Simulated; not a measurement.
All-electron atom: Ar2+ in [Ne] 3s2 3p4. All-electron calculation, scalar-relativistic Kohn-Sham, SOGGA, spin-unpolarised, spherical densities, finite nucleus; Fermi nuclear charge, rms radius 3.4274 fm. Program: a radial shooting solver on a logarithmic mesh with Libxc functionals.

Radial electron density D(r) = 4 pi r^2 rho(r):

```
   r/bohr * D(r) (the largest magnitude, 21.1, reaches the edge; | marks zero)
 0.004485 | *
 0.005056 |  *
 0.005701 |  *
 0.006428 |   *
 0.007247 |    *
 0.008171 |      *
  0.00914 |       *
  0.01031 |         *
  0.01162 |           *
   0.0131 |             *
  0.01477 |                *
  0.01665 |                   *
  0.01863 |                      *
    0.021 |                          *
  0.02368 |                              *
   0.0267 |                                  *
   0.0301 |                                      *
  0.03394 |                                           *
  0.03827 |                                               *
   0.0428 |                                                  *
  0.04826 |                                                    *
  0.05441 |                                                     *
  0.06135 |                                                      *
  0.06917 |                                                    *
  0.07799 |                                                  *
  0.08724 |                                               *
  0.09836 |                                           *
   0.1109 |                                        *
    0.125 |                                      *
    0.141 |                                     *
    0.159 |                                      *
   0.1778 |                                        *
   0.2005 |                                            *
    0.226 |                                                 *
   0.2548 |                                                    *
   0.2873 |                                                      *
    0.324 |                                                     *
   0.3624 |                                                 *
   0.4086 |                                          *
   0.4606 |                                  *
   0.5194 |                         *
   0.5856 |                  *
   0.6603 |             *
   0.7444 |           *
   0.8327 |          *
   0.9388 |           *
    1.059 |            *
    1.193 |            *
    1.346 |           *
    1.517 |          *
    1.697 |       *
    1.913 |     *
    2.157 |   *
    2.432 | *
    2.743 |*
    3.092 *
    3.459 *
      3.9 *
    4.397 *
    4.957 *
```

D(r) has 3 maxima, at r = 0.0585, 0.292, 1.17 bohr, and minima at 0.141, 0.813 bohr, inside which lie 2.17, 10.39 electrons.

Run time: the calculation behind this needed 0.08 s on one thread (processor not recorded).
